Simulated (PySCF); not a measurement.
Method: core-valence-separated Tamm–Dancoff BHandHLYP/aug-pcX-1 (pcseg-1 on H) in PySCF, non-relativistic, gas phase, PBE0-D3(BJ)/def2-SVP geometry. The energies are unshifted.

Main lines of an unknown, eV (oscillator strength): C K: 283.0 (0.046), 283.0 (0.071), 283.5 (0.050), 283.5 (0.081), 285.2 (0.070); N K: 396.4 (0.061). Listed: the first five lines at most of each edge with a tenth or more of its strongest line's intensity; roots within 0.03 eV on the same or equivalent atoms are summed. Only the lowest roots were sought, and the top ones are left out.

Task: Which candidate gives them?
A. `[H]/N=C\C(F)=C\C#C`
B. `Fc1cccnc1`
C. `C#C[C@H](C#N)CF`
D. `N#C[C@H]1CC=C1F`

Result: B. 

- `Fc1cccnc1`: C K: 283.0 (0.046), 283.0 (0.071), 283.5 (0.050), 283.5 (0.081), 285.2 (0.070); N K: 396.4 (0.061). First C line listed at 283.0 eV, hole on the aromatic CH carbon (1s→π*); first N line listed at 396.4 eV, hole on the pyridine-type nitrogen (1s→π*).
- `N#C[C@H]1CC=C1F`: C K: 283.2 (0.058), 284.0 (0.060), 284.1 (0.064), 285.2 (0.071), 286.3 (0.020); N K: 397.2 (0.063), 397.4 (0.063). First C line listed at 283.2 eV, hole on the alkene CH carbon (1s→π*); first N line listed at 397.2 eV, hole on the nitrile nitrogen (1s→π*).
- `[H]/N=C\C(F)=C\C#C`: C K: 282.8 (0.091), 282.8 (0.063), 283.3 (0.026), 283.7 (0.089), 283.8 (0.028); N K: 395.5 (0.055), 400.1 (0.022), 402.8 (0.009). First C line listed at 282.8 eV, hole on the terminal alkyne carbon and alkene CH carbon; first N line listed at 395.5 eV, hole on the imine nitrogen.
- `C#C[C@H](C#N)CF`: C K: 283.6 (0.065), 283.7 (0.069), 283.8 (0.047), 283.8 (0.046), 284.1 (0.064); N K: 397.3 (0.064), 397.4 (0.064). First C line listed at 283.6 eV, hole on the terminal alkyne carbon (1s→π*); first N line listed at 397.3 eV, hole on the nitrile nitrogen (1s→π*).

One conformer each; other structures than these candidates weren't tested.

Time and hardware: 4 timed runs behind this (inputs of 11 atoms) took 22 to 43 s of wall time each, on one thread of Arm Neoverse V2 (where recorded). Some hosts were shared with other jobs.
